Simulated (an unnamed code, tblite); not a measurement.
Isomers of IrC$_{6}$⁻ (singlet), found by a short tight-binding search and relaxed with r2SCAN-D4/def2-SVPD in the unnamed code.

In the def2 sets Ir takes a core potential; there is no spin–orbit coupling. The xTB rows come from tblite.

Run but left out: HF/def2-SVPD, MP2/def2-SVPD, CCSD/def2-SVPD, CCSD(T)/def2-SVPD (A: restricted singlet, unstable towards broken spin symmetry); HF/def2-TZVPD (A: restricted singlet, unstable in another Hartree–Fock run and untested here); MP2/def2-TZVPD (B: restricted singlet, unstable towards broken spin symmetry); MP2/def2-TZVPD (C: restricted singlet, unstable towards broken spin symmetry); MP2/def2-TZVPD (D: restricted singlet, unstable towards broken spin symmetry).

A: The restricted singlet is unstable towards broken spin symmetry in Hartree–Fock (as tested in another run); at PBE-D4/def2-TZVPD, revPBE-D4/def2-TZVPD, r2SCAN-D4/def2-TZVPD, r2SCANh-D4/def2-TZVPD and others this wasn't settled. B: The restricted singlet is unstable towards broken spin symmetry in Hartree–Fock (as tested in another run); at PBE-D4/def2-TZVPD, revPBE-D4/def2-TZVPD, r2SCAN-D4/def2-TZVPD, r2SCANh-D4/def2-TZVPD and others this wasn't settled. At PBE-D4/def2-TZVPD, revPBE-D4/def2-TZVPD the highest occupied level of the charge -1 singlet lies above zero (up to 0.08 eV). The electron is either unbound and held by the finite basis, or the level is raised by self-interaction error. C: The restricted singlet is unstable towards broken spin symmetry in Hartree–Fock (as tested in another run); at PBE-D4/def2-TZVPD, revPBE-D4/def2-TZVPD, r2SCAN-D4/def2-TZVPD, r2SCANh-D4/def2-TZVPD and others this wasn't settled. At revPBE-D4/def2-TZVPD the highest occupied level of the charge -1 singlet lies above zero (up to 0.02 eV). The electron is either unbound and held by the finite basis, or the level is raised by self-interaction error. D: The restricted singlet is unstable towards broken spin symmetry in Hartree–Fock (as tested in another run); at PBE-D4/def2-TZVPD, revPBE-D4/def2-TZVPD, r2SCAN-D4/def2-TZVPD, r2SCANh-D4/def2-TZVPD and others this wasn't settled.

Other spin states weren't relaxed.

A:

```xyz
7

Ir   -0.3936   -1.2876   -1.2569
C     0.4690    2.8492   -1.0281
C    -0.3263   -1.8745    0.5261
C     0.2655    1.6459   -0.6731
C     0.0175   -0.3798    0.8955
C    -0.0663   -1.2912    1.8820
C     0.0343    0.3381   -0.3455
```

B:

Cartesian coordinates in Å:
```
Ir 0.3367 1.3223 -2.0466
C -0.1950 1.0323 1.1251
C 0.1072 1.0016 -0.2052
C 0.2453 -0.2838 -1.0681
C -0.3579 -0.2508 1.4392
C 0.0422 -1.3308 -0.2911
C -0.1785 -1.4908 1.0467
```

C:

Cartesian coordinates in Å:
```
Ir 0.805 0.740 1.552
C -1.349 0.097 0.291
C 0.008 -0.579 -1.251
C 1.337 -0.505 -1.170
C -1.246 -0.458 -0.918
C -1.064 0.645 1.457
C 1.508 0.060 0.039
```

D:

Cartesian coordinates in Å:
```
Ir 0.053 1.753 -0.415
C -1.407 -2.335 0.382
C -0.920 -1.127 0.154
C 1.814 2.184 -0.294
C -1.882 -3.507 0.603
C -0.503 0.060 -0.079
C 2.845 2.971 -0.352
```

Estimate their order by electronic energy at PBE0-D4/def2-TZVPD, counted from the lowest.

C (0.0) < B (143.0) < A (164.8) < D (176.7), in kJ/mol.

Do the other levels pick the same lowest one?

All that were run do. Energies above each level's lowest (kJ/mol):

```tsv
level	A	B	C	D
GFN1-xTB	206.3	86.1	0.0	247.3
GFN2-xTB	85.6	28.4	0.0	72.6
PBE-D4/def2-TZVPD	175.0	141.5	0.0	154.4
revPBE-D4/def2-TZVPD	171.1	141.0	0.0	149.2
r2SCAN-D4/def2-TZVPD	180.7	157.4	0.0	153.7
r2SCANh-D4/def2-TZVPD	176.3	155.6	0.0	162.9
PBE0-D4/def2-TZVPD	164.8	143.0	0.0	176.7
ωB97X-V/def2-TZVPD	149.1	152.4	0.0	182.8
```
Point groups (tolerance 0.1 Å): A Cs, B not assigned, C Cs, D Cs. Lower isomers may exist.

Wall time of the runs with 7 atoms in the input: revPBE-D4/def2-TZVPD single point in the unnamed code (4 runs), 3.5 to 3.8 s each on 4 threads; PBE-D4/def2-TZVPD single point in the unnamed code (4 runs), 3.5 to 4.6 s each on 4 threads; PBE0-D4/def2-TZVPD single point in the unnamed code (4 runs), 4.9 to 8.5 s each on 4 threads; r2SCAN-D4/def2-TZVPD single point in the unnamed code (4 runs), 5.5 to 7 s each on 4 threads; r2SCANh-D4/def2-TZVPD single point in the unnamed code (4 runs), 8 to 9.5 s each on 4 threads; wB97X-V/def2-TZVPD single point in the unnamed code (4 runs), 18 to 36 s each on 4 threads. They ran on Arm Neoverse V1. The hosts were shared with other jobs. The unnamed code was a development build.
